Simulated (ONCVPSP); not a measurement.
Pseudopotential generation for Fr (Z = 87): ONCV, PBEsol, scalar-relativistic.

| Quantity | Value |
| --- | --- |
| Element | Fr (Z = 87) |
| Generator | ONCVPSP 4.0.1 |
| Type | optimised norm-conserving Vanderbilt (ONCV) |
| Functional | PBEsol |
| Relativity | scalar-relativistic |
| Frozen core | [Xe] 4f14 5d10 |
| Valence charge | 9 |
| Reference configuration | 6s2 6p6 7s1 |
| Partial waves | 6s+7s: rc 3.45 bohr, ncon 4, nbas 8, qcut 4.5 1/bohr, 3 projectors, debl 1.9 Ha; 6p: rc 3.55 bohr, ncon 4, nbas 7, qcut 4.1 1/bohr, 2 projectors, debl 0.8 Ha; d scattering state at 0.05 Ha: rc 3.05 bohr, ncon 3, nbas 6, qcut 3.6 1/bohr, 2 projectors, debl 3.1 Ha |
| Local potential | polynomial inside 2.70 bohr (lpopt 1, dvloc0 2 Ha) |
| Core correction | Teter function, fcfact 4.75, rcfact 1.2 |

All-electron outer shells of the reference configuration (PBEsol, scalar-relativistic, ld1.x):

```csv
shell,level (eV),outermost node (bohr),outermost maximum (bohr)
6s,-28.53,0.88,1.58
6p,-12.24,1.01,1.93
7s,-2.17,2.12,4.58
```

(1) Estimate the cutoffs (Ha) at which the residual kinetic energy of the hardest occupied pseudo-wave falls to 1 and 0.1 mHa per electron.

(2) Does the potential have ghost states?

(3) Tests: 6s2 6p6 7s0; 6s2 6p6 7s0.5; 6s2 6p6 7s0 7p1; 6s2 6p5 7s1. Which has the largest error in its energy relative to the reference configuration, and how large is it?

## Answers

(1) 4.4 Ha and 6.1 Ha.

(2) No bound ghost flagged; no localised positive-energy state flagged.

(3) 6s2 6p5 7s1, with -40 meV (all-electron minus pseudo) on +16.32 eV.

Cost: the ONCVPSP run behind this needed 5.2 s of wall time on one thread (processor not recorded).
